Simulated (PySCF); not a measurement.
Geometry (Å), X unknown:
```
atom      x      y      z
  X1   0.00   0.00  -0.42
  N2   0.01   0.01   1.66
  C3  -0.02  -0.02   2.85
  O4  -0.04  -0.05   4.03
  C5  -0.01   0.00  -2.36
  O6  -0.01   0.00  -3.50
  C7   2.00  -0.01  -0.33
  O8   3.13  -0.03  -0.26
  C9  -1.99   0.02  -0.32
 O10  -3.12   0.03  -0.23
 C11   0.02   2.00  -0.32
 O12   0.03   3.13  -0.23
 C13  -0.01  -1.99  -0.31
 O14  -0.02  -3.12  -0.21
```

Total charge 0, multiplicity 1, PBE0-D3(BJ)/def2-SVP geometry.

GIAO shieldings of the other atoms, PBE0, x2c-TZVPall-2c with free s on X and pcSseg-1 elsewhere, two-component X2C with screened spin–orbit coupling, gas phase (PySCF).

| atoms | spin-free (ppm) | with spin–orbit (ppm) |
| --- | --- | --- |
| O4 | 204.9 | 206.3 |
| O6 | -78.9 | -77.9 |
| O8/O10/O12/O14 | -85.4 | -84.2 |
| N2 | 290.5 | 305.0 |
| C3 | 45.3 | 47.2 |
| C5 | -27.0 | -18.6 |
| C7/C9/C11/C13 | -24.4 | -17.0 |

The difference holds spin–orbit coupling.

**Question.** What is X, and roughly what is its own shielding with spin–orbit coupling?

**Answer.** X is technetium (Tc); σ = 818 ppm at X1. The compound is SMILES O=C=[N][Tc](<-[C-]#[O+])(<-[C-]#[O+])(<-[C-]#[O+])(<-[C-]#[O+])<-[C-]#[O+], C6NO6Tc.

Run times: of two timed runs behind this (inputs of 14 atoms), the shorter took 3.7 min of wall time and the longer 12 min, on one thread of Arm Neoverse V2. The hosts were shared with other jobs.
